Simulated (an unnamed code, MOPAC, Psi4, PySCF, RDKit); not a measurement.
Noncovalent pair: NH3 (SMILES N) (first 4 atoms) with CHF3 (SMILES FC(F)F); geometry from B3LYP-D3(BJ)/def2-TZVP, rigid monomers moved along the line of their centres of mass till N1···H9 is 2.60 Å.
(charge 0, multiplicity 1):
```xyz
9

N     -0.07332    -0.09998     0.02945
H      0.71955    -0.60630    -0.34933
H     -0.91135    -0.58100    -0.27843
H     -0.07790     0.81735    -0.40295
F      1.29899     0.49963     4.12919
C      0.07591     0.12229     3.71328
F     -0.81378     1.01910     4.17750
F     -0.20374    -1.06756     4.27665
H      0.03517     0.05856     2.62385
```

Monomers are frozen at their geometry in the pair; levels with a basis set take the counterpoise correction. Rows marked so take none. RDKit's UFF carries no charges.

Correlated levels freeze the cores. Rows in 6-31G* carry no dispersion term and start afresh at each structure (6-31G* with six Cartesian d functions). The state that PM3, PM6 reach isn't checked.

Codes used: the unnamed code with Gaussian orbitals; MOPAC for PM3, PM6 (differences of heats of formation); Psi4 for SAPT; PySCF for 6-31G* rows, the dispersion terms; RDKit for the force fields. Values without a source in brackets are computed.

```json
[
 {"level": "UFF", "interaction energy (meV)": "-2.4"},
 {"level": "PM3", "interaction energy (meV)": "-85.7"},
 {"level": "PM6", "interaction energy (meV)": "-151.5"},
 {"level": "HF/6-31G* (no counterpoise)", "interaction energy (meV)": "-201.5"},
 {"level": "PBE-D3(BJ)/def2-TZVPPD", "interaction energy (meV)": "(withheld)"},
 {"level": "r2SCAN-D4/def2-TZVPPD", "interaction energy (meV)": "-160.1"},
 {"level": "wB97M-V/def2-TZVPPD", "interaction energy (meV)": "(withheld)"},
 {"level": "SCS-MP2/aug-cc-pVTZ", "interaction energy (meV)": "-160.1"},
 {"level": "SAPT0/jun-cc-pV(D+d)Z", "interaction energy (meV)": "-200.1"}
]
```

Q: Complete the blanks.

A: 
- PBE-D3(BJ)/def2-TZVPPD, interaction energy (meV): -178.5
- wB97M-V/def2-TZVPPD, interaction energy (meV): -173.5
